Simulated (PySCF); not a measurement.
C2H8AlO, charge +1, singlet, geometry from GFN2-xTB (such geometries of metal compounds can be far from the true shape), with bond 9-6 at 2.2 times its length. All energies, levels and charges asked for below are those of the first, spin-restricted solution (RHF), before any UHF run that follows the stability check.

Here is a job for PySCF.
```python
from pyscf import gto, scf

mol = gto.M(
    atom='''
Al    0.21641865   -0.18066494    0.17099896
C     1.81494572    0.04273391   -0.95502778
H     2.67333236   -0.49931717   -0.54443806
H     2.11614400    1.09517569   -1.04160101
H     1.65906473   -0.33509978   -1.97423916
C    -0.93205662   -0.77976423    1.65262531
H    -1.78967520   -1.36770981    1.29955395
H    -1.33259592    0.06256565    2.23219209
H     0.27935134   -2.17499444    3.19862046
O    -1.03159712    0.86117084   -0.81509626
H    -0.84262559    1.33721661   -1.63776425
H    -1.96022781    1.00258793   -0.57685548
''',
    basis='sto-3g',
    charge=1,
    verbose=4,
)

mf = scf.RHF(mol)
mf.kernel()
mo_i, mo_e, stable_i, stable_e = mf.stability(internal=True, external=True, return_status=True, nroots=6, tol=1e-6)
print('internally stable:', stable_i, ' externally stable:', stable_e)
if not stable_e:
    umf = mf.to_uhf() if not hasattr(mf, 'xc') else mf.to_uks()
    umf.scf_summary = {}
    umf.kernel(umf.make_rdm1(mo_e, umf.mo_occ))
```

**Question.** What is the computed HOMO energy (HF/STO-3G (PySCF))?

**Answer.** -10.19 eV

**Question.** What is the computed HOMO-LUMO gap (HF/STO-3G)?

**Answer.** 9.38 eV

**Question.** Estimate the number of basis functions that HF/STO-3G returns for this input.

**Answer.** 32

**Question.** Predict the total energy from HF/STO-3G.

**Answer.** -391.9351 Eh (RHF). This solution is unstable towards UHF: the broken-symmetry UHF solution that the script goes on to lies lower, at -392.0805 Eh.

**Question.** Give the Mulliken (on the basis functions themselves) charges in atom order at the level HF/STO-3G.

**Answer.** Al1 1.12, C2 -0.40, H3 0.08, H4 0.07, H5 0.07, C6 -0.31, H7 0.06, H8 0.06, H9 0.02, O10 -0.39, H11 0.31, H12 0.31
